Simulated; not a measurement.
Values are calculated unless marked as measured or tabulated.
All-electron atom: Np9+ in [Xe] 4f14 5d10 6s1 6p5 (not the ground configuration).

Level of theory: scalar-relativistic Kohn-Sham, r2SCAN, spin-polarised, spherical densities, finite nucleus; open shells are filled with parallel spins first (spin-orbit coupling, left out, can overturn this in heavy ions); meta-GGA in the generalised Kohn-Sham scheme; Fermi nuclear charge, rms radius 5.7436 fm (a radial shooting solver on a logarithmic mesh with Libxc functionals).

Energy parts (eV):
| part | energy |
|---|---|
| total | -781838.87 |
| kinetic | 922565.13 |
| electron-nucleus | -1970415.95 |
| Hartree | 278972.81 |
| exchange-correlation | -12960.86 |

Orbitals (lengths in bohr, moments of r in powers of bohr; r(max) is where P^2 peaks):
| orbital | occ. | eigenvalue (eV) | <1/r> | r(max) | <r^4> |
|---|---|---|---|---|---|
| 1s up | 1 | -119293.7 | 125.0 | 0.007970 | 1.852e-07 |
| 1s down | 1 | -119293.5 | 125.0 | 0.007970 | 1.852e-07 |
| 2s up | 1 | -22547.36 | 29.49 | 0.04750 | 0.00002521 |
| 2s down | 1 | -22547.30 | 29.49 | 0.04750 | 0.00002521 |
| 2p up | 3 | -18694.08 | 24.49 | 0.04070 | 0.00002320 |
| 2p down | 3 | -18693.97 | 24.49 | 0.04070 | 0.00002320 |
| 3s up | 1 | -5832.291 | 10.87 | 0.1345 | 0.0008866 |
| 3s down | 1 | -5832.196 | 10.87 | 0.1345 | 0.0008866 |
| 3p up | 3 | -4761.573 | 9.467 | 0.1375 | 0.001067 |
| 3p down | 3 | -4761.465 | 9.467 | 0.1375 | 0.001067 |
| 3d up | 5 | -3843.233 | 8.762 | 0.1126 | 0.0008266 |
| 3d down | 5 | -3843.118 | 8.762 | 0.1126 | 0.0008266 |
| 4s up | 1 | -1606.703 | 4.744 | 0.2993 | 0.01778 |
| 4s down | 1 | -1606.467 | 4.744 | 0.2993 | 0.01777 |
| 4p up | 3 | -1255.641 | 4.170 | 0.3201 | 0.02475 |
| 4p down | 3 | -1255.395 | 4.170 | 0.3201 | 0.02474 |
| 4d up | 5 | -905.0961 | 3.765 | 0.3231 | 0.03106 |
| 4d down | 5 | -904.8197 | 3.765 | 0.3231 | 0.03104 |
| 4f up | 7 | -536.3502 | 3.421 | 0.2808 | 0.03509 |
| 4f down | 7 | -536.0743 | 3.422 | 0.2808 | 0.03505 |
| 5s up | 1 | -463.7387 | 2.150 | 0.6202 | 0.3122 |
| 5s down | 1 | -463.2614 | 2.148 | 0.6206 | 0.3116 |
| 5p up | 3 | -353.5586 | 1.866 | 0.6869 | 0.5010 |
| 5p down | 3 | -353.1498 | 1.867 | 0.6873 | 0.4959 |
| 5d up | 5 | -236.3849 | 1.577 | 0.7699 | 0.9358 |
| 5d down | 5 | -235.6733 | 1.583 | 0.7693 | 0.9123 |
| 6s up | 1 | -168.0222 | 1.013 | 1.262 | 5.027 |
| 6s down | 0 | -164.5535 | 1.015 | 1.260 | 5.077 |
| 6p up | 3 | -134.4053 | 0.8772 | 1.437 | 8.409 |
| 6p down | 2 | -131.3544 | 0.8672 | 1.443 | 8.718 |

The highest occupied level is 6p down at -131.35 eV. The configuration is held as typed, so some empty levels lie below it. The electron density at the nucleus is 7.462e+06 e/bohr^3 (large components only). Spin moment in Bohr magnetons: 2. The density falls to 0.001 e/bohr^3 at r = 2.89 bohr. The spin density at the nucleus is 2036 e/bohr^3 (1s 5, 2s 5, 3s 5, 4s 4, 5s 16, 6s 2002).

Timing: the calculation behind this needed 0.27 s of wall time on one thread (processor not recorded).
